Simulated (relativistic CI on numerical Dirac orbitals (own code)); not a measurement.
## Md²⁺: resonant inelastic scattering at the N4,5 edge

Computed with this model: Dirac-Coulomb-Breit CI, separate exchange-only KLI orbitals for each configuration, model QED, valence Slater integrals scaled by 0.9, Kramers-Heisenberg scattering through one core-hole configuration in a parametric crystal field; configurations [Rn] 5f13 → [Kr] 4d9 4f14 5s2 5p6 5d10 5f14 6s2 6p6; 10 K; core-hole width 3 eV; summed over polarisations. Incident energies are the highest absorption maxima for each field (at most a few, so the weaker spin-orbit partner edge can be absent), on the computed scale of the free ion. Intensities are in per cent of the strongest line above 0.02 eV; levels within 1 cm⁻¹ are merged; final levels count from the ground level, the first row holds all elastic scattering, lines under 0.4 are left out and each table stops after 24 rows. The scale of the Slater integrals is a model choice and moves the terms in proportion.

Field parameters in Wybourne normalisation. The field is a parameter set, without covalency.

S is read from ⟨S²⟩ = S(S + 1).

D4h, B20 = -2200, B40 = 3600, B44 = -1280, B60 = -660, B64 = -1200 cm⁻¹:

```
Final level (eV)  Degeneracy  Irrep     S  1034.8 eV
           0.000           2     Γ6  0.50      566.2
           0.147           2     Γ7  0.50       82.8
           0.150           2     Γ6  0.50        0.6
           0.227           2     Γ7  0.50      100.0
           2.009           2     Γ7  0.50       37.5
           2.197           2     Γ7  0.50       14.0
```

D3h, B20 = -170, B40 = -1220, B60 = -70, B66 = 520 cm⁻¹:

```json
{"Final level (eV)": "0.000", "Degeneracy": "2", "S": "0.50", "1034.7 eV": "164.1"}
{"Final level (eV)": "0.024", "Degeneracy": "2", "S": "0.50", "1034.7 eV": "98.1"}
{"Final level (eV)": "0.037", "Degeneracy": "2", "S": "0.50", "1034.7 eV": "100.0"}
{"Final level (eV)": "0.051", "Degeneracy": "2", "S": "0.50", "1034.7 eV": "28.0"}
{"Final level (eV)": "1.986", "Degeneracy": "2", "S": "0.50", "1034.7 eV": "6.7"}
{"Final level (eV)": "2.007", "Degeneracy": "2", "S": "0.50", "1034.7 eV": "10.2"}
{"Final level (eV)": "2.025", "Degeneracy": "2", "S": "0.50", "1034.7 eV": "7.4"}
```

D3d, B20 = 3690, B40 = -2980, B43 = 1410, B60 = 580, B63 = -630, B66 = -480 cm⁻¹:

```
Final level (eV)  Degeneracy  Irrep     S  1034.7 eV
           0.000           2     Γ4  0.50      349.1
           0.009           2  Γ5+Γ6  0.50      241.9
           0.037           2     Γ4  0.50      100.0
           0.273           2     Γ4  0.50       18.8
           1.980           2  Γ5+Γ6  0.50       17.0
           1.986           2     Γ4  0.50       21.3
           2.217           2     Γ4  0.50        6.8
```

For the first field the strongest loss at the lowest incident energy is the level at 0.23 eV (S = 0.50, against 0.50 in the thermal ground state).
